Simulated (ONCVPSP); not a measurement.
PBE ONCV dataset for Cr, scalar-relativistic all-electron reference.

ONCVPSP 4.0.1 input, shortened (lines: element, Z, core and valence counts, functional; n l f; lmax; l rc ep ncon nbas qcut; lloc lpopt rc5 dvloc0; l nproj debl; icmod fcfact rcfact), PBE, scalar-relativistic:

```
  Cr 24.00    3    4        4      upf
    1    0    2.00
    2    0    2.00
    2    1    6.00
    3    0    2.00
    3    1    6.00
    3    2    5.00
    4    0    1.00
    2
    0    1.35    0.00    4    8    8.50
    1    0.90    0.00    4    7    9.80
    2    2.25    0.00    5   10    8.20
    4    5    0.75    6.00
    0    2    1.30
    1    2    1.40
    2    2    4.00
    0    0.00    0.00
```

In the p channel the program set the typed energies aside and used -1.670, 0.250 Ha.

All-electron outer shells of the reference configuration (PBE, scalar-relativistic, ld1.x):

```
shell  level (eV)  outermost node (bohr)  outermost maximum (bohr)
   2p     -560.70                      –                      0.20
   3s      -73.99                   0.36                      0.78
   3p      -45.44                   0.33                      0.80
   4s       -4.01                   1.12                      2.74
   3d       -2.91                      –                      0.84
```

(1) Estimate the cutoffs (Ha) at which the residual kinetic energy of the hardest occupied pseudo-wave falls to 1 and 0.1 mHa per electron.

(2) What does a ghost test show?

(3) Which valence shell sets the plane-wave cutoff?

Answers

(1) 45 Ha and 146 Ha.

(2) No bound ghost flagged; GHOST(+) flagged for s at 354.7 eV.

(3) 3p: 45 Ha for 1 mHa per electron, against 27 Ha for 3s.

Its largest configuration-test error is -397 meV (3s1 3p6 3d5 4s1). 2 of 4 tests not solved or not reliable.

The ONCVPSP run behind this took 4.3 s of wall time on one thread (processor not recorded).
